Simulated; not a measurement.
Results of a calculation; reference values are marked as such.
Nd III, configuration [Xe] 4f4 (the NIST ground configuration). Code: a radial shooting solver on a logarithmic mesh with Libxc functionals. Model: non-relativistic Kohn-Sham, revPBE, spin-polarised, spherical densities, point nucleus; open shells are filled with parallel spins first (spin-orbit coupling, left out, can overturn this in heavy ions); relativity is left out, which matters for an element this heavy.

Normalised radial functions P(r) = r R(r), r in bohr:

r	4d down	5s down	4f up
0.002237	0.0000	0.0512	0.0000
0.00296	0.0001	0.0647	0.0000
0.003916	0.0002	0.0805	0.0000
0.005181	0.0005	0.0981	0.0000
0.006855	0.0010	0.1160	0.0000
0.009071	0.0023	0.1313	0.0000
0.012	0.0051	0.1393	0.0000
0.01588	0.0109	0.1330	0.0001
0.02101	0.0229	0.1039	0.0003
0.0278	0.0465	0.0449	0.0008
0.03678	0.0907	-0.0439	0.0021
0.04867	0.1680	-0.1460	0.0055
0.06439	0.2905	-0.2205	0.0138
0.0852	0.4583	-0.2089	0.0328
0.1127	0.6391	-0.0692	0.0727
0.1492	0.7473	0.1610	0.1489
0.1974	0.6526	0.3280	0.2779
0.2611	0.2524	0.2411	0.4653
0.3455	-0.4007	-0.1185	0.6889
0.4572	-1.0387	-0.4614	0.8915
0.6049	-1.3246	-0.3987	0.9966
0.8003	-1.1404	0.1220	0.9598
1.059	-0.6996	0.7093	0.8055
1.401	-0.3059	0.9467	0.5978
1.854	-0.0909	0.7600	0.3907
2.453	-0.0167	0.3987	0.2193
3.246	-0.0017	0.1348	0.1031
4.294	-0.0001	0.0274	0.0387
5.682	0.0000	0.0029	0.0102

4d down: eigenvalue -129.75 eV, 1 radial node at r = 0.293 bohr, <r> = 0.706 bohr, 90 % of the charge inside 1.06 bohr. 5s down: eigenvalue -47.802 eV, 4 radial nodes at r = 0.0323, 0.123, 0.319, 0.758 bohr, <r> = 1.57 bohr, 90 % of the charge inside 2.25 bohr. 4f up: eigenvalue -18.216 eV, 0 radial nodes, <r> = 1.00 bohr, 90 % of the charge inside 1.73 bohr.

Time and hardware: the calculation behind this needed 0.21 s of wall time on one thread (processor not recorded).
